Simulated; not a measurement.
`[CH2][Ga]([CH3])[Cl]` radical, relaxed with UKS PBE0-D4/def2-TZVP from a PBE-D4/def2-SVP geometry. The force threshold is 0.005 eV/Å; the program also tests the step.

Charge 0, multiplicity 2.

Start:

```xyz
9

C     1.892    0.231    0.563
Ga    0.102   -0.445    0.261
C    -1.433    0.341   -0.680
Cl   -0.226   -2.425    1.134
H     2.243    1.212    0.195
H     2.648   -0.348    1.122
H    -2.320    0.334   -0.017
H    -1.230    1.377   -1.010
H    -1.675   -0.277   -1.567
```

(1) How much energy does the relaxation release, and in how many steps? (An estimate is asked.)

(2) Which bonds change most? (Best estimate.)

(3) Give the relaxed structure. (Best estimate.)

Answers

(1) The program gave: 2.91 kJ/mol, in 5 steps, 1 of them rejected.

(2) The program gave: Ga2–Cl4 from 2.189 to 2.167 Å; C1–H6 from 1.104 to 1.086 Å; C1–H5 from 1.105 to 1.087 Å; C3–H8 from 1.106 to 1.090 Å.

(3) The calculation gave: 
```xyz
9

C     1.881    0.232    0.562
Ga    0.103   -0.442    0.259
C    -1.423    0.337   -0.676
Cl   -0.225   -2.407    1.110
H     2.224    1.200    0.207
H     2.625   -0.338    1.109
H    -2.292    0.347   -0.015
H    -1.219    1.353   -1.015
H    -1.674   -0.281   -1.541
```

Wall times of runs on this molecule (9 atoms): PBE0-D4/def2-SVP single point, 1.1 s; PBE0-D4/def2-TZVP relaxation, 16 s; PBE0-D4/def2-TZVP vibrational analysis, 76 s. They ran on 4 threads of Intel Xeon 6975P-C. The hosts were shared, so the times are rough. The program was a development build.
